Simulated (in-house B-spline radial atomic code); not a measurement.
# Ionising Np+ with different functionals

Computed with a radial B-spline atomic code at the basis-set limit: scalar-relativistic (spin-free X2C) Hamiltonian, Fermi nucleus of rms radius 5.74355 fm, spin-polarised at highest spin, spherical fractional occupations for the functionals, and exact exchange of hybrids averaged over the configuration. The ionisation energy is the difference of two self-consistent energies, [Rn] 5f4 6d1 7s1 → [Rn] 5f5, without Breit or QED terms; ε is the level of the shell that loses the electron (its least bound occupied spin orbital). The two configurations differ by more than the removed electron. There is no spin-orbit coupling in this Hamiltonian.

| method | rung | ΔSCF (eV) | -ε(6d) (eV) |
| --- | --- | --- | --- |
| PBE0 | global hybrid | ? | ? |
| B3LYP | global hybrid | ? | ? |
| TPSSh | global hybrid | 9.86 | 8.82 |
| BHandHLYP | global hybrid | 10.46 | 10.15 |
| r2SCAN0 | global hybrid | 10.05 | 9.44 |
| B97-1 | global hybrid | 9.70 | 9.03 |
| HSE06 | range-separated hybrid | 10.30 | 9.06 |
| wB97X | range-separated hybrid | 9.51 | 11.23 |
| CAM-B3LYP | range-separated hybrid | 10.38 | 10.53 |
| LC-wPBE | range-separated hybrid | 9.99 | 11.85 |

(1) What does PBE0 give?

(2) What does B3LYP give?

(3) Among the functionals, which spreads more, the ΔSCF values or the orbital energies?

(4) How do they compare with the NIST value?

Results:

(1) ΔSCF 10.24 eV, and -ε(6d) = 9.45 eV.

(2) ΔSCF 10.39 eV, and -ε(6d) = 9.16 eV.

(3) The orbital energies: ΔSCF values span about 0.95 eV and the orbital energies 3.03 eV.

(4) NIST lists 11.5 eV ± 0.4 (semi-empirical, ground level to ground level). Errors run from -1.99 to -1.04 eV. The correlated functionals all miss on the same side by more than they spread, so the cause is common to them (spin-orbit coupling, Breit-QED terms, multiplet and fine-structure energies, or a listed next ion that isn't the cheapest removal here) and closeness doesn't rank the functionals.

Time and hardware: 10 timed runs behind this needed 1.4 to 9.1 s of wall time each (median 2.1 s), on one thread (processor not recorded).
